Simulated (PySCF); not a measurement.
Stepwise substitution at one centre (In CH3-SH). Isolated molecules, 0 K electronic values unless said otherwise. One relaxed conformer stands for each flexible species; it need not be the lowest. Strings in code marks are SMILES.

The T1 excitation (TDA) from two functionals at the same geometries (PBE0-D4/def2-TZVP), both in PySCF: PBE-D3(BJ)/def2-TZVP and PBE0-D4/def2-TZVP. Excitations are Tamm–Dancoff values on a coarser integration grid. The basis has no diffuse functions, so Rydberg states are missing or too high.

| species | PBE0-D4/def2-TZVP (eV) |
|---|---|
| 0 of 3 CH3 replaced by SH (`[CH3][In]([CH3])[CH3]`) | 4.52 |
| 1 of 3 CH3 replaced by SH | 4.49 |
| 2 of 3 CH3 replaced by SH (`[In]([CH3])([SH])[SH]` (S–In–S–H torsion 180°, S–In–S–H torsion 0°)) | 4.64 |

### Question
What does PBE-D3(BJ)/def2-TZVP give for each?

### Answer

- 0 of 3 CH3 replaced by SH (`[CH3][In]([CH3])[CH3]`): 4.13
- 1 of 3 CH3 replaced by SH: 3.97
- 2 of 3 CH3 replaced by SH (`[In]([CH3])([SH])[SH]` (S–In–S–H torsion 180°, S–In–S–H torsion 0°)): 4.08
Over these rows, drawn at random from the members with no instability flagged (it was tested for open shells, ions and some series alone), PBE minus PBE0-D4: mean -0.48 eV, from -0.55 eV to -0.39 eV.
